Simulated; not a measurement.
`BC(=C)C[SiH3]` + H₂ → `C=CC[SiH3]` + BH₃ at 600 K and 1 bar (hydrogenolysis of a C–B bond).

Isolated molecules relaxed with PBE0-D4/def2-TZVP; ΔE leaves out vibrations. CCSD(T)/CBS is the MP2 limit (def2-TZVPP, def2-QZVPP) plus CCSD(T) − MP2 in def2-TZVPP, frozen cores. This one scheme is used for every species. Each species was taken in one conformer, which may not be the lowest.

```json
{"species": "`BC(=C)C[SiH3]`", "CCSD(T)/CBS energy (Eh)": "-433.40433", "H − E (kJ/mol)": "350.0", "S (J/(mol·K))": "462.4"}
{"species": "H₂", "CCSD(T)/CBS energy (Eh)": "-1.17544", "H − E (kJ/mol)": "43.9", "S (J/(mol·K))": "150.8"}
{"species": "`C=CC[SiH3]`", "CCSD(T)/CBS energy (Eh)": "-408.02402", "H − E (kJ/mol)": "308.0", "S (J/(mol·K))": "410.2"}
{"species": "BH₃", "CCSD(T)/CBS energy (Eh)": "-26.55200", "H − E (kJ/mol)": "91.5", "S (J/(mol·K))": "217.3"}
```

H − E and S are ideal-gas, rigid-rotor, harmonic terms from PBE0-D4/def2-TZVP, for one conformer and one mirror image of each species. For small species the MP2-based limit differs from directly extrapolated CCSD(T) by up to some mEh (0.8 for H₂); such offsets cancel only in part. 1 Eh = 2625.50 kJ/mol, R = 8.31446 J/(mol·K).

Q: By hand: ΔE, ΔH, ΔS and ΔG.

A: ΔE = (-408.02402) + (-26.55200) − (-433.40433) − (-1.17544) = 0.00375 Eh = 9.8 kJ/mol. Δ(H − E) = 308.0 + 91.5 − 350.0 − 43.9 = 5.6, so ΔH = 15.4 kJ/mol. ΔS = 410.2 + 217.3 − 462.4 − 150.8 = 14.3 J/(mol·K). ΔG = 15.4 − 600 × (14.3)/1000 = 6.8 kJ/mol.

Q: By hand: the equilibrium constant, and the temperature at which ΔG would vanish if ΔH and ΔS stayed fixed.

A: log₁₀ K = −ΔG/(RT ln 10) = -0.6. ΔG = 0 at ΔH/ΔS = 1077 K, though so small a ΔS makes that figure unsure.

TΔS isn't small against ΔH here. A doubt of 5 kJ/mol in ΔE shifts log₁₀ K by 0.4 here. Other conformers and mirror images would add mixing entropy, several J/(mol·K) or more a flexible species. These are equilibria of isolated gas molecules and say nothing of rates. Largest T1 diagnostic: 0.011 (customary marks: 0.02 for closed shells, 0.045 for open ones).

Wall-clock times of runs on species here (2 to 14 atoms): PBE0-D4/def2-TZVPP single point (4 runs), 0.05 to 3.8 s each on 2 to 4 threads; CCSD(T)/def2-QZVPP single point (2 runs), 0.15 to 4.6 s each on 2 threads; PBE0-D4/def2-TZVP relaxation (4 runs), 0.15 to 39 s each on 2 to 4 threads; MP2/def2-QZVPP single point (2 runs), 30 to 35 s each on 4 threads; CCSD(T)/def2-TZVPP single point (4 runs), 0.1 s to 2.5 min each on 2 to 4 threads; PBE0-D4/def2-TZVP vibrational analysis (4 runs), 0.15 s to 3.2 min each on 2 to 4 threads. They ran on Arm Neoverse N1 or Intel Xeon 6975P-C (where recorded). Some hosts were shared, and the program was a development build.
